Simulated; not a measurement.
`[CH3][Al]1[CH2][Zn]1` + H₂ → `[CH2]1[AlH][Zn]1` + CH₄ at 700 K and 1 bar (hydrogenolysis of the Al–C bond).

Isolated molecules relaxed with PBE0-D4/def2-TZVP; ΔE leaves out vibrations. CCSD(T)/CBS is the MP2 limit (def2-TZVPP, def2-QZVPP) plus CCSD(T) − MP2 in def2-TZVPP, frozen cores. This one scheme is used for every species. Scalar relativity is left out up to krypton.

```json
{"species": "`[CH3][Al]1[CH2][Zn]1`", "CCSD(T)/CBS energy (Eh)": "-2099.44303", "H − E (kJ/mol)": "228.3", "S (J/(mol·K))": "463.3"}
{"species": "H₂", "CCSD(T)/CBS energy (Eh)": "-1.17544", "H − E (kJ/mol)": "46.8", "S (J/(mol·K))": "155.3"}
{"species": "`[CH2]1[AlH][Zn]1`", "CCSD(T)/CBS energy (Eh)": "-2060.16399", "H − E (kJ/mol)": "132.0", "S (J/(mol·K))": "384.4"}
{"species": "CH₄", "CCSD(T)/CBS energy (Eh)": "-40.46206", "H − E (kJ/mol)": "145.9", "S (J/(mol·K))": "224.0"}
```

H − E and S are ideal-gas, rigid-rotor, harmonic terms from PBE0-D4/def2-TZVP, for one conformer and one mirror image of each species. For small species the MP2-based limit differs from directly extrapolated CCSD(T) by up to some mEh (0.8 for H₂); such offsets cancel only in part. 1 Eh = 2625.50 kJ/mol, R = 8.31446 J/(mol·K).

Question: By hand: ΔE, ΔH, ΔS and ΔG.

Answer: ΔE = (-2060.16399) + (-40.46206) − (-2099.44303) − (-1.17544) = -0.00758 Eh = -19.9 kJ/mol. Δ(H − E) = 132.0 + 145.9 − 228.3 − 46.8 = 2.8, so ΔH = -17.1 kJ/mol. ΔS = 384.4 + 224.0 − 463.3 − 155.3 = -10.2 J/(mol·K). ΔG = -17.1 − 700 × (-10.2)/1000 = -10.0 kJ/mol.

Question: By hand: the equilibrium constant, and the temperature at which ΔG would vanish if ΔH and ΔS stayed fixed.

Answer: log₁₀ K = −ΔG/(RT ln 10) = 0.7. ΔG = 0 at ΔH/ΔS = 1676 K, though so small a ΔS makes that figure unsure.

TΔS isn't small against ΔH here. A doubt of 5 kJ/mol in ΔE shifts log₁₀ K by 0.4 here. Other conformers and mirror images would add mixing entropy, several J/(mol·K) or more a flexible species. These are equilibria of isolated gas molecules and say nothing of rates. Largest T1 diagnostic: 0.020 (customary marks: 0.02 for closed shells, 0.045 for open ones).

Wall times of runs on species here (2 to 9 atoms): CCSD(T)/def2-TZVPP single point (2 runs), 0.1 to 0.55 s each on 2 threads; PBE0-D4/def2-TZVPP single point (4 runs), 0.05 to 3.2 s each on 2 to 4 threads; CCSD(T)/def2-QZVPP single point (2 runs), 0.15 to 4.8 s each on 2 threads; PBE0-D4/def2-TZVP relaxation (4 runs), 0.15 to 50 s each on 2 to 4 threads; PBE0-D4/def2-TZVP vibrational analysis (4 runs), 0.15 s to 1.8 min each on 2 to 4 threads. The processor was Arm Neoverse V1 (where recorded). Some hosts were shared, and the program was a development build.
